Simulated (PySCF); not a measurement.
Vertical excitation energies

Compound: C₅H₆N₂O.
SMILES: `C1=NN=C(C2CC2)O1`

The calculation used TDDFT CAM-B3LYP/def2-SVPD, vertical, gas phase, core orbitals frozen in the response in PySCF. Isolated species at its GFN2-xTB geometry (one conformer only). Torsions of this conformer, `[cH:1]1[n:2][n:3][c:4]([CH:5]2[CH2:6][CH2:7]2)[o:8]1`: N3–C4–C5–C6 145°.

Task: Predict the UV-vis stick spectrum at this level.

Result: 

| state | λ (nm) | E (eV) | f | symmetry | main configurations (H = HOMO, L = LUMO) |
| --- | --- | --- | --- | --- | --- |
| S1 | 211.8 | 5.85 | 0.0002 | – | H-1→L (96%) |
| S2 | 193.2 | 6.42 | 0.303 | A′ | H→L (97%) |
| S3 | 179.4 | 6.91 | 0.014 | A″ | H-1→L+4 (66%), H-1→L+3 (12%), H-3→L (10%) |
| S4 | 169.2 | 7.33 | 0.0001 | – | H→L+1 (84%) |
| S5 | 165.1 | 7.51 | 0.0004 | – | H-2→L (46%), H-3→L (33%), H-1→L+4 (15%) |
| S6 | 161.7 | 7.67 | 0.107 | A′ | H→L+4 (68%), H-5→L (15%), H→L+3 (10%) |
| S7 | 156.8 | 7.91 | 0.0069 | A″ | H→L+2 (86%) |
| S8 | 156.4 | 7.93 | 0.022 | A′ | H-1→L+1 (67%), H-1→L+2 (12%) |

Triplets (Tamm–Dancoff): T1 4.49 eV, H→L (86%); T2 5.29 eV, H-1→L (85%); T3 5.61 eV, H→L+4 (67%), H→L+3 (12%).

The lowest singlet lies at 5.85 eV (212 nm, ultraviolet) and is dark (f under 0.0005); its leading configuration is HOMO-1→LUMO (96%). The strongest level in the table is S2 at 6.42 eV (193 nm, f = 0.303). Löwdin shares by element: HOMO nitrogen 34%, carbon 33% or more (atoms not listed hold the other 33%); LUMO carbon 38% or more, oxygen 19%, nitrogen 13% or more (atoms not listed hold the other 30%). Weighted by f, the mean energy of these states is 6.82 eV. The oscillator strengths of these states sum to 0.452; summed over the whole spectrum of an exact calculation they would give the number of electrons, 58 (Thomas–Reiche–Kuhn). The listed states span 2.07 eV, and the widest gap between neighbours is 0.56 eV (S1 to S2). Symmetry labels in Cs follow from the direction of the transition dipole and are given only for states with f of 0.002 or more. Singlets were solved by full linear response, triplets in the Tamm–Dancoff approximation.

Hardware: Intel Xeon Platinum 8259CL at 2.50 GHz, one thread, shared host with 96 logical CPUs at a one-minute load of 16. Cost: 44 s of wall time, 0.95 GiB resident at most.
